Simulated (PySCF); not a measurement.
Match the calculated data to a structure.

All candidates are C8H8O.

| technique | computed result |
| --- | --- |
| Dipole | 4.04 D [PBE0/pcSseg-1] |
| NMR, other nuclei | isotropic shieldings of nuclei other than C and H, by class: -322 (1 O) ppm [GIAO PBE0/pcSseg-1] |
| 13C NMR | chemical shifts (computed TMS as zero) by class: 192.2 (1 C), 144.9 (1 C), 141.0 (1 C), 130.4 (1 C), 123.3 (1 C), 120.7 (1 C), 85.6 (1 C), 7.1 (1 C) ppm [GIAO PBE0/pcSseg-1] |
| 1H NMR | chemical shifts (computed TMS as zero) by class: 10.35 (1 H), 7.44 (1 H), 6.88 (1 H), 6.18 (1 H), 5.70 (1 H), 2.46 (3 H) ppm [GIAO PBE0/pcSseg-1] |
| Rotational structure | rotational constants A, B, C: 2.713, 0.844, 0.647 GHz [GFN2-xTB] |

Electronic properties: PySCF, gas phase, density fitting. Levels stand in brackets. One conformer (not necessarily the lowest) at the GFN2-xTB geometry, without solvent, vibrations or thermal averaging. NMR classes are plain means over equivalent atoms (diastereotopic ones count apart unless rotation or inversion swaps them), as if these changed places fast.

Question: Which candidate is it?
A. `C#CC(C#C)[C@@H]1CCO1`
B. `C=C/C(C=O)=C\C#CC`
C. `C=C1C=CC=C1C(C)=O`
D. `c1ccc2c(c1)CCO2`
E. `Cc1cccccc1=O`

Answer: B. It is `C=C/C(C=O)=C\C#CC`. Numbering: `[CH2:1]=[CH:2]/[C:3]([CH:4]=[O:5])=[CH:6]\[C:7]#[C:8][CH3:9]`. Its formula, C8H8O, gives 5 degrees of unsaturation: 0 rings and 5 π bonds in the structure found. 8 carbons fall into 8 classes; from least to most shielded: aldehyde carbon [C4] (192.2 ppm), fully substituted alkene carbon [C3] (144.9 ppm), alkene CH carbon [C2] (141.0 ppm), alkene CH carbon [C6] (130.4 ppm), alkyne carbon [C8] (123.3 ppm), terminal =CH2 carbon [C1] (120.7 ppm), alkyne carbon [C7] (85.6 ppm), propargylic carbon [C9] (7.1 ppm). Hydrogen classes from least to most shielded: 1 H on an aldehyde carbon, C4 (10.35 ppm), 1 H on an alkene CH carbon, C2 (7.44 ppm), 1 H on an alkene CH carbon, C6 (6.88 ppm), 1 H on a terminal =CH2 carbon, C1 (6.18 ppm), 1 H on a terminal =CH2 carbon, C1 (5.70 ppm), 3 H on a propargylic carbon, C9 (2.46 ppm). The other shieldings belong to: -322 ppm, aldehyde oxygen [O5]. The optimised geometry has point group C1 and is an asymmetric top.

The others, at the same levels:
- `Cc1cccccc1=O` fails: its computed 13C shifts are 187.6 (1 C), 165.7 (1 C), 150.4 (1 C), 141.0 (1 C), 140.0 (1 C), 139.1 (1 C), 138.4 (1 C), 28.8 (1 C) ppm, 1H shifts are 7.56 (1 H), 7.34 (1 H), 7.33 (1 H), 7.16 (1 H), 7.10 (1 H), 2.33 (3 H) ppm and smallest rotational constant is 1.023 GHz (against 0.647 GHz).
- `C#CC(C#C)[C@@H]1CCO1` fails: its computed 13C shifts are 86.1 (1 C), 85.6 (1 C), 83.5 (1 C), 78.2 (1 C), 77.6 (1 C), 71.1 (1 C), 31.7 (1 C), 25.5 (1 C) ppm, 1H shifts are 4.91 (1 H), 4.90 (1 H), 4.76 (1 H), 3.74 (1 H), 3.09 (1 H), 2.83 (1 H), 1.64 (1 H), 1.53 (1 H) ppm and rotational constant A is 2.496 GHz (against 2.713 GHz).
- `C=C1C=CC=C1C(C)=O` fails: its computed 13C shifts are 197.6 (1 C), 155.3 (1 C), 149.7 (1 C), 148.8 (1 C), 139.5 (1 C), 136.6 (1 C), 134.7 (1 C), 29.8 (1 C) ppm, 1H shifts are 8.15 (1 H), 7.32 (1 H), 6.80 (1 H), 6.65 (1 H), 6.61 (1 H), 2.48 (3 H) ppm and rotational constant A is 2.835 GHz (against 2.713 GHz).
- `c1ccc2c(c1)CCO2` fails: its computed 13C shifts are 168.3 (1 C), 133.4 (1 C), 131.0 (1 C), 130.2 (1 C), 124.5 (1 C), 114.1 (1 C), 72.5 (1 C), 33.5 (1 C) ppm, 1H shifts are 7.51 (1 H), 7.37 (1 H), 7.04 (1 H), 6.96 (1 H), 4.77 (2 H), 3.37 (2 H) ppm and rotational constant A is 3.706 GHz (against 2.713 GHz).

Each candidate is one conformer, not necessarily the lowest. The conformers computed, where there is a choice (atom-mapped SMILES and torsion angles):
- `[CH2:1]=[CH:2]/[C:3]([CH:4]=[O:5])=[CH:6]\[C:7]#[C:8][CH3:9]`: C1–C2–C3–C4 -14°, C2–C3–C4–O5 176°
- `[CH:1]#[C:2][CH:3]([C:4]#[CH:5])[C@@H:6]1[CH2:7][CH2:8][O:9]1`: C2–C3–C6–C7 43°
- `[CH2:1]=[C:2]1[CH:3]=[CH:4][CH:5]=[C:6]1[C:7]([CH3:8])=[O:9]`: C5–C6–C7–C8 0°

Cost: 9 timed runs behind this (inputs of 17 atoms) took 28 s to 2.4 min of wall time each (median 41 s), on one thread of Arm Neoverse V1 or Intel Xeon at 2.5 GHz (where recorded). Some hosts were shared with other jobs.
